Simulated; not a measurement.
Reactions of C$_{3}$H$_{8}$SSi, SMILES `C=C[SiH](C)S`.

Gas-phase electronic energies from the program, PBE0-D4/def2-TZVP geometries. CBS: MP2 limit from def2 TZ/QZ plus the TZ coupled-cluster correction, frozen cores. This one scheme is used for every species. For Se outer-core shells are correlated without core-valence functions, which leaves a few kJ/mol of doubt a bond. Scalar relativity is left out up to krypton. Each species was taken in one conformer, which may not be the lowest.

| reaction | MP2/CBS(def2) (eV) | CCSD(T)/CBS(def2) (eV) |
| --- | --- | --- |
| `C=C[SiH](C)S` → `C=C` + `C[Si]S` | 2.00 | 1.82 |
| `C=C[SiH](C)S` + `N#CCC1CO1` → `C[SiH](S)C#N` + `C=CCC1CO1` | -0.21 | -0.21 |
| `C=C[SiH](C)S` + `B[SiH2]Cl` → `B[SiH](C)S` + `C=C[SiH2]Cl` | 0.03 | 0.03 |
| `C=C[SiH](C)S` → `C=CS` + `C[SiH]` | 3.80 | 3.57 |
| `C=C[SiH](C)S` + `C=C(Cl)[SeH]` → `C[SiH](S)[SeH]` + `C=CC(=C)Cl` | -1.11 | -1.09 |
| `C=C[SiH](C)S` + `C=C=N` → `C=C=NC` + `C=C[SiH2]S` | 0.75 | 0.73 |
| `C=C[SiH](C)S` → `C=CC` + `[SiH]S` | 2.34 | 2.13 |
| `C=C[SiH](C)S` + `B[Si](O)(O)F` → `B[Si](O)(F)OC` + `C=C[SiH2]S` | 1.17 | 1.09 |
| `C=C[SiH](C)S` + CH₃SH → `CS[SiH](C)S` + `C=C` | -0.69 | -0.65 |
| `C=C[SiH](C)S` → `C=C(C)S[SiH3]` | 0.81 | 0.83 |

Largest T1 diagnostic: 0.016, for `[SiH]S`.

Wall-clock times of runs on species here (4 to 14 atoms): PBE0-D4/def2-TZVP relaxation (24 runs), 2.7 s to 2.7 min each; PBE0-D4/def2-TZVP vibrational analysis (18 runs), 7.5 s to 6.3 min each. They ran on 2 to 4 threads of various AMD EPYC, Arm Neoverse and Intel Xeon processors (where recorded). Some hosts were shared with other jobs. The program was a development build.
